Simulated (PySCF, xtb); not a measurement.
**C2H6ClSi+: which of two structures lies lower**

We compare a, `CC[SiH+]Cl`, a singlet, with b, a singlet given by its coordinates. Both are isolated ions in the gas phase, relaxed with B3LYP-D3(BJ)/def2-SVP; the shapes shown needn't be the lowest conformers.

a (Å):

```json
{"atom": "C", "x (Å)": "-1.1445", "y (Å)": "1.9547", "z (Å)": "0.4069"}
{"atom": "C", "x (Å)": "-1.3770", "y (Å)": "0.5022", "z (Å)": "0.8689"}
{"atom": "Cl", "x (Å)": "-0.3126", "y (Å)": "-1.7190", "z (Å)": "3.1261"}
{"atom": "Si", "x (Å)": "-0.7816", "y (Å)": "0.1324", "z (Å)": "2.5641"}
{"atom": "H", "x (Å)": "-1.5882", "y (Å)": "2.6873", "z (Å)": "1.0978"}
{"atom": "H", "x (Å)": "-1.6213", "y (Å)": "2.0941", "z (Å)": "-0.5738"}
{"atom": "H", "x (Å)": "-0.0743", "y (Å)": "2.1801", "z (Å)": "0.2940"}
{"atom": "H", "x (Å)": "-2.4628", "y (Å)": "0.2621", "z (Å)": "0.9149"}
{"atom": "H", "x (Å)": "-0.9473", "y (Å)": "-0.2523", "z (Å)": "0.1857"}
{"atom": "H", "x (Å)": "-0.6394", "y (Å)": "1.1430", "z (Å)": "3.6328"}
```

b (Å):

```xyz
10

C    -1.0221    0.1379    0.7608
C    -1.7821    0.0815    2.0826
Cl   -1.6537    1.9104    2.7250
Si   -0.5376    1.9600    0.7357
H     0.8521    2.3336    1.0607
H    -1.2929    2.8873   -0.1281
H    -0.1440   -0.5253    0.7662
H    -1.6626   -0.1369   -0.0908
H    -2.8639   -0.0808    2.0228
H    -1.3221   -0.4951    2.8926
```

Close contacts (Å): C1–C2 1.53, C1–Si4 1.89, C2–Cl3 1.94, Cl3–Si4 2.28, C1–H7 1.10, C1–H8 1.10, C2–H9 1.10, C2–H10 1.10, Si4–H5 1.48, Si4–H6 1.48.

Estimate E(b) − E(a) at the level CCSD(T)/def2-SVP + ΔMP2/def2-TZVPP.

Calculated at CCSD(T)/def2-SVP + ΔMP2/def2-TZVPP: E(b) − E(a) = +18.6 kcal/mol, so structure a lies lower.

Level by level:

| level | geometry | E(b) − E(a) (kcal/mol) | departure from the last row (kcal/mol) | job, with rough time for the two |
| --- | --- | --- | --- | --- |
| B3LYP-D3(BJ)/def2-SVP | B3LYP-D3(BJ)/def2-SVP | +20.1 | +1.4 | optimisation, 8.2 min |
| HF/def2-SVP | B3LYP-D3(BJ)/def2-SVP | +22.2 | +3.6 | part of the CCSD(T) run |
| MP2/def2-SVP | B3LYP-D3(BJ)/def2-SVP | +22.4 | +3.8 | part of the CCSD(T) run |
| CCSD(T)/def2-SVP | B3LYP-D3(BJ)/def2-SVP | +20.7 | +2.0 | single point |
| CCSD(T)/def2-SVP + ΔMP2/def2-TZVPP | B3LYP-D3(BJ)/def2-SVP | +18.6 |  | single point, 2.8 min |

The levels shown agree on the order. The largest departure from CCSD(T)/def2-SVP + ΔMP2/def2-TZVPP is that of MP2/def2-SVP, 3.8 kcal/mol. Levels run at GFN2-xTB geometries aren't shown. The last row adds to CCSD(T) the change of the MP2 difference between the two basis sets, here −2.0 kcal/mol.

With thermal terms from frequencies at re-optimised GFN2-xTB minima (ideal gas, soft modes damped towards free rotors, one conformer each, 298.15 K, 1 atm): the zero-point term adds −1.8 kcal/mol; ΔH is +16.6 and ΔG +17.5 kcal/mol.

The correlated steps freeze 12 core orbitals. Codes used: PySCF 2.14.0, xtb 6.7.1; the last row on 2 threads of Intel(R) Xeon(R) Processor @ 2.50GHz (Skylake/Cascade Lake) on a shared host.

Wall time of the runs with 10 atoms in the input: PySCF (10 runs), 2.1 s to 6.4 min each. They ran on 2 threads of Intel Xeon at 2.5 GHz (Skylake/Cascade Lake). Each time covers all that its run computed. The machines were shared, so the times are rough.
